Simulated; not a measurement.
Values are calculated unless marked as measured or tabulated.
Np39+, configuration [Kr] 4d10 4f8. Level of theory: scalar-relativistic Kohn-Sham, PBE, spin-unpolarised, spherical densities, point nucleus (a radial shooting solver on a logarithmic mesh with Libxc functionals).

Unscreened Slater integrals over Kohn-Sham orbitals (cm^-1).

\begin{tabular}{lr}
integral & value \\ \hline
F0(4f,4f) & 637180 \\
F2(4f,4f) & 338210 \\
F4(4f,4f) & 220880 \\
F6(4f,4f) & 161660 \\
F0(4f,4d) & 610440 \\
F2(4f,4d) & 304850 \\
F4(4f,4d) & 198110 \\
G1(4f,4d) & 318030 \\
G3(4f,4d) & 217730 \\
G5(4f,4d) & 159460 \\
F0(4f,4p) & 614910 \\
F2(4f,4p) & 311400 \\
G2(4f,4p) & 251450 \\
G4(4f,4p) & 183350 \\
F0(4f,4s) & 636690 \\
G3(4f,4s) & 229660 \\
F0(4d,4d) & 596440 \\
F2(4d,4d) & 304450 \\
F4(4d,4d) & 206750 \\
F0(4d,4p) & 599870 \\
F2(4d,4p) & 307970 \\
G1(4d,4p) & 385500 \\
G3(4d,4p) & 245820 \\
F0(4d,4s) & 618220 \\
G2(4d,4s) & 308420 \\
F0(4p,4p) & 604820 \\
F2(4p,4p) & 315370 \\
F0(4p,4s) & 623210 \\
G1(4p,4s) & 417250 \\
F0(4s,4s) & 644240 \\
\end{tabular}

Derived for the open shells (J is the average intra-shell exchange parameter used in DFT+U). 4f: F4/F2 = 0.653, F6/F2 = 0.478, J = (286 F2 + 195 F4 + 250 F6)/6435 = 28010 cm^-1.

The calculation behind this needed 0.12 s (wall time) on one thread (processor not recorded).
